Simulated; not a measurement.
MoCp(CO)2(NS) (C₇H₅MoNO₂S), 17 atoms. Hardware: 2 threads of AMD EPYC 7R13 on a shared host and a share (18 GiB) of an NVIDIA H100 80GB HBM3.

In the def2 sets Mo takes a core potential; there is no spin–orbit coupling. Correlated methods freeze 15 core orbitals; core or outer-core shells of Mo are correlated, in sets that lack core-valence functions. Single mean-field runs in def2-TZVP are fitted with def2-universal-jkfit.

How many basis functions does each of these runs have, and roughly what does it cost? PBE-D4/def2-TZVP, charge -1 doublet at the geometry of the charge 0 singlet, energy, from earlier orbitals; RPA@PBE/def2-TZVP, charge 0 singlet, energy, from earlier orbitals; PBE0-D4/def2-TZVP, charge -1 doublet at the geometry of the charge 0 singlet, energy; RPA@PBE/def2-TZVP, charge 0 triplet, energy, from earlier orbitals; PBE-QIDH/def2-TZVP, charge 1 doublet at the geometry of the charge 0 singlet, energy, from earlier orbitals; PBE-D4/def2-SVP, charge 0 triplet, relaxation, 18 steps; PBE-D4/def2-TZVP, charge 0 triplet, energy, from earlier orbitals; CCSD(T)/def2-TZVP, charge 0 singlet, energy, from earlier orbitals; PBE-QIDH/def2-TZVP, charge 0 singlet, energy, from earlier orbitals; r2SCAN-D4/def2-TZVP, charge 1 doublet at the geometry of the charge 0 singlet, energy, from earlier orbitals; CAM-B3LYP-D4/def2-TZVP, charge -1 doublet at the geometry of the charge 0 singlet, energy, from earlier orbitals; PBE-D4/def2-SVP, charge 0 singlet, relaxation, 7 steps.

Other jobs shared the machine, so times can vary by a factor of up to 3.

| run | functions | fitting or Cholesky vectors | wall time | peak host memory (GiB) |
| --- | --- | --- | --- | --- |
| PBE-QIDH/def2-TZVP, charge 0 singlet, energy, from earlier orbitals | 417 | 1229 | 4 s | 1.6 |
| PBE-D4/def2-TZVP, charge 0 triplet, energy, from earlier orbitals | 417 | 1229 | 4.4 s | 0.93 |
| RPA@PBE/def2-TZVP, charge 0 singlet, energy, from earlier orbitals | 417 | 2836 | 6 s | 2.2 |
| CAM-B3LYP-D4/def2-TZVP, charge -1 doublet at the geometry of the charge 0 singlet, energy, from earlier orbitals | 417 | 1229 | 7 s | 0.93 |
| PBE-D4/def2-TZVP, charge -1 doublet at the geometry of the charge 0 singlet, energy, from earlier orbitals | 417 | 1229 | 7 s | 0.99 |
| RPA@PBE/def2-TZVP, charge 0 triplet, energy, from earlier orbitals | 417 | 2836 | 9.5 s | 2.2 |
| r2SCAN-D4/def2-TZVP, charge 1 doublet at the geometry of the charge 0 singlet, energy, from earlier orbitals | 417 | 1229 | 10 s | 1.1 |
| PBE-QIDH/def2-TZVP, charge 1 doublet at the geometry of the charge 0 singlet, energy, from earlier orbitals | 417 | 1229 | 11 s | 1.7 |
| PBE0-D4/def2-TZVP, charge -1 doublet at the geometry of the charge 0 singlet, energy | 417 | 1229 | 11 s | 1 |
| PBE-D4/def2-SVP, charge 0 singlet, relaxation, 7 steps | 214 | 2362 | 14 s | 0.9 |
| PBE-D4/def2-SVP, charge 0 triplet, relaxation, 18 steps | 214 | 2362 | 58 s | 0.91 |
| CCSD(T)/def2-TZVP, charge 0 singlet, energy, from earlier orbitals | 417 | 2836 | 74 s | 3.9 |
